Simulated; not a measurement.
Results of a calculation; reference values are marked as such.
Rn III, configuration [Hg] 6p4.

Code: a radial shooting solver on a logarithmic mesh with Libxc functionals. Model: scalar-relativistic Kohn-Sham, LDA (Slater exchange, VWN5 correlation), spin-polarised, spherical densities, point nucleus; open shells are filled with parallel spins first (spin-orbit coupling, left out, can overturn this in heavy ions); hard spherical wall at 12 bohr.

Energy parts (hartree):
total: -23543.2258
kinetic: 27013.3467
electron-nucleus: -59039.0679
Hartree: 8889.2973
exchange-correlation: -406.8019

Orbitals (lengths in bohr, moments of r in powers of bohr; <r^-3> diverges for s and p1/2; r(max) is where P^2 peaks):
orbital	occ.	eigenvalue (hartree)	<r^4>	r(max)	<r^-3>	<r>
1s up	1	-3623.393	2.781e-07	0.009123	-	0.01504
1s down	1	-3623.391	2.781e-07	0.009123	-	0.01504
2s up	1	-660.4540	0.00003934	0.05342	-	0.06325
2s down	1	-660.4530	0.00003934	0.05342	-	0.06325
2p up	3	-560.1283	0.00003378	0.04491	35840	0.05801
2p down	3	-560.1269	0.00003378	0.04491	35840	0.05801
3s up	1	-162.5204	0.001401	0.1508	-	0.1632
3s down	1	-162.5191	0.001401	0.1508	-	0.1632
3p up	3	-134.1684	0.001601	0.1520	8466	0.1660
3p down	3	-134.1670	0.001601	0.1520	8466	0.1660
3d up	5	-107.0239	0.001229	0.1239	994.7	0.1506
3d down	5	-107.0226	0.001229	0.1239	994.7	0.1506
4s up	1	-39.27606	0.02962	0.3375	-	0.3568
4s down	1	-39.27410	0.02961	0.3375	-	0.3568
4p up	3	-29.99523	0.04026	0.3578	2143	0.3819
4p down	3	-29.99312	0.04025	0.3578	2143	0.3819
4d up	5	-19.81588	0.05240	0.3623	225.6	0.3990
4d down	5	-19.81357	0.05239	0.3623	225.6	0.3990
4f up	7	-8.71285	0.07192	0.3203	48.01	0.4072
4f down	7	-8.71037	0.07188	0.3203	48.02	0.4071
5s up	1	-8.15306	0.6182	0.7187	-	0.7679
5s down	1	-8.14782	0.6174	0.7188	-	0.7678
5p up	3	-5.43319	1.057	0.8000	450.1	0.8703
5p down	3	-5.42719	1.052	0.8001	450.5	0.8697
5d up	5	-2.43765	2.771	0.9352	34.74	1.075
5d down	5	-2.42607	2.714	0.9345	34.98	1.071
5f up	0	-0.24177	331.8	2.323	0.7603	3.204
5f down	0	-0.21368	486.2	2.534	0.6592	3.530
6s up	1	-1.52043	19.24	1.628	-	1.805
6s down	1	-1.47907	19.10	1.619	-	1.798
6p up	3	-0.94640	46.66	1.979	60.32	2.236
6p down	1	-0.90091	48.41	1.974	60.27	2.247
6d up	0	-0.40935	257.5	2.922	2.875	3.382
6d down	0	-0.37980	305.1	3.008	2.532	3.516
7s up	0	-0.43778	484.6	3.797	-	4.086
7s down	0	-0.42150	528.8	3.864	-	4.178

The highest occupied level is 6p down at -24.515 eV. Summed over all electrons, <r^2> = 55.79 bohr^2, which gives a Langevin (diamagnetic) susceptibility term of -44.2 x 10^-6 cm^3/mol. Spin moment in Bohr magnetons: 2. The density falls to 0.001 e/bohr^3 at r = 4.00 bohr.

Timing: the run behind this took 0.61 s of wall time on one thread (processor not recorded).
